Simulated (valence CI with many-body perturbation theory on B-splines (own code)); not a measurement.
**Level structure of Og78+**

Method: valence CI with perturbative core correlation (CI+MBPT): four valence electrons over a frozen Dirac-Fock core [Kr], radial functions for each j: 7 s, 7 p, 8 d, 6 f, 4 g, 1 h, with the one-electron correlation potential Σ1 (screened to all orders), the two-electron term Σ2, the three-electron term Σ3, Breit, model QED; selected single and double excitations, second order for the rest, scaled by the run's own slope (own B-spline code, finite nucleus).

No measured spectrum was set against this ion. As an estimate, large intervals hold to a few tenths of a per cent, small ones and those within an open d or f shell to about a per cent. Only levels of the ground parity were solved; by the run's estimate the other parity begins above the list, which can be wrong where configurations are misplaced. The start configuration was taken from a lighter ion of the sequence.

Levels 1 to 5 of 5, with energies above the lowest level, (4d3/2^4) J=0. "Leading %" is the weight of the configuration and term that name the level; weights of strongly mixed levels are sums over their largest components and can fall short, so below about 35 % the name and the second component can differ from the true leading terms, or belong to a minority configuration. In the jj column 3d3/2^4 stands for four electrons in 3d with j = 3/2. Lifetimes count E1, E2, E3, M1 and M2 decay at the calculated energies, and are blank where another channel may lead or the interval is too uncertain; long ones can be off by a factor of two.

```json
{"No.": "1", "Configuration": "4d4", "Term": "3P", "J": "0", "E (cm⁻¹)": "0", "Leading %": "62", "Second component": "21 % 4d4 5D", "Leading jj": "4d3/2^4 (100 %)", "Lifetime": ""}
{"No.": "2", "Configuration": "4d4", "Term": "5D", "J": "1", "E (cm⁻¹)": "1602200", "Leading %": "50", "Second component": "49 % 4d4 3P", "Leading jj": "4d3/2^3 4d5/2 (100 %)", "Lifetime": "11.1 ns"}
{"No.": "3", "Configuration": "4d4", "Term": "1G", "J": "4", "E (cm⁻¹)": "1676600", "Leading %": "28", "Second component": "26 % 4d4 3F", "Leading jj": "4d3/2^3 4d5/2 (100 %)", "Lifetime": ""}
{"No.": "4", "Configuration": "4d4", "Term": "1D", "J": "2", "E (cm⁻¹)": "1703600", "Leading %": "23", "Second component": "21 % 4d4 3D", "Leading jj": "4d3/2^3 4d5/2 (100 %)", "Lifetime": "3.35 μs"}
{"No.": "5", "Configuration": "4d4", "Term": "3F", "J": "3", "E (cm⁻¹)": "1719800", "Leading %": "33", "Second component": "20 % 4d4 3G", "Leading jj": "4d3/2^3 4d5/2 (100 %)", "Lifetime": ""}
```

The ionisation energy to 4d3 2D_3/2 of the next ion comes out as 6497.8 eV. All 5 levels together are meant to be complete up to 1788600 cm⁻¹.

Timing: the run behind this took 64 s of wall time on one thread of Arm Neoverse N1. The host was shared with other jobs, which can slow a run.
